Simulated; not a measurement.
Consider the redistribution: `CC[SiH2][SiH2]F` + `O[SiH2][SiH2]O[SiH3]` → `O[SiH2][SiH2][SiH2]F` + `CC[SiH2]O[SiH3]`.

Calculated with an electronic-structure code (gas phase, PBE0-D4/def2-TZVP geometries, no zero-point term in ΔE). CCSD(T)/CBS is the MP2 limit (def2-TZVPP, def2-QZVPP) plus CCSD(T) − MP2 in def2-TZVPP, frozen cores. DFT in def2-TZVPP. One conformer a species, not always the lowest.

Is it downhill or uphill in electronic energy at CCSD(T)/CBS, and by how much? (An estimate is asked.)

The calculation gave: Downhill: ΔE = -25.6 kJ/mol.

What do these levels give: PBE0-D4, B2PLYP, r2SCAN, HF/def2-TZVPP, CCSD/def2-TZVPP, HF/CBS(def2)? (Estimate.)

Computed: PBE0-D4 -24.5, B2PLYP -24.2, r2SCAN -25.1, HF/def2-TZVPP -26.7, CCSD/def2-TZVPP -26.2, HF/CBS(def2) -26.4 kJ/mol.

Largest T1 diagnostic among the species: 0.013.

Wall times of runs on species here: CCSD(T)/def2-TZVPP single point (4 runs), 3.6 s to 15 min each. They ran on 2 to 4 threads of various AMD EPYC and Arm Neoverse processors, plus one NVIDIA H100 GPU for one of the runs. Shared hosts and GPUs; development build.
